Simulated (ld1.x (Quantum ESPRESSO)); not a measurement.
Configuration tests for Cf (TM)

Cf (Z = 98), norm-conserving Troullier–Martins (Kleinman–Bylander form), made with ld1.x (Quantum ESPRESSO) 7.5 (LDA (PZ), fully relativistic). Core [Rn], reference 5f9.5 6d0.5 7s2 7p0. Waves: 7s (bound): rc 3.20 bohr; 7p (bound, empty): rc 4.15 bohr; 6d (bound): rc 2.35 bohr; 5f (bound): rc 0.95 bohr. Local part: all-electron potential smoothed inside 0.90 bohr (lloc = -1). Core correction: a·sin(br)/r model core inside 0.70 bohr.

Open shells are filled in proportion to 2j + 1 (rel_dist='average').

Energies are relative to the spin-unpolarised reference configuration 5f9.5 6d0.5 7s2 7p0; without spin polarisation the order of configurations can differ from experiment. Not all tests gave a result: 2 of 7 tests not solved or not reliable. Left out of the table: 5f10 6d0 7s2 7p0 (solver errors, printed error -5.1 eV); 5f10 6d0 7s1.5 7p0 (pseudo-atom not self-consistent, printed error +5.0 eV).

| valence configuration | charge | ΔE all-electron (eV) | error AE − PS (meV) |
| --- | --- | --- | --- |
| 5f10 6d0 7s0 7p0 | +2 | 17.561 | -177 |
| 5f11 6d0 7s0 7p0 | +1 | 5.500 | -759 |
| 5f9 6d1 7s2 7p0 | 0 | 2.704 | -78 |
| 5f8 6d0 7s0 7p0 | +4 | 83.689 | -2453 |

Question: What are ΔE and the potential's error for 5f10 6d0 7s1 7p0?

Answer: ΔE = 4.948 eV all-electron; the error (AE − PS) is -102 meV.

Levels in the configuration 5f8 6d0 7s0 7p0:

```tsv
level	all-electron (eV)	pseudo (eV)
5f j=5/2	-49.851	-52.861
5f j=7/2	-47.994	-50.971
```

These tests converged, but a pseudo level misses the all-electron one widely, so the file describes the atom poorly there or has found another state: 5f8 6d0 7s0 7p0: empty 6d by 8.9 eV.

Note: ghost states, extra bound levels that the all-electron valence spectrum of the same l lacks: s at -841.7 eV, p3/2 at -523.2 eV, p1/2 at -517.9 eV, s at -253.2 eV, d5/2 at -143.9 eV and 3 more. A true bound ghost makes a file unfit for plane-wave use.

The calculation behind this took 3.3 s (wall time) on one thread (processor not recorded).
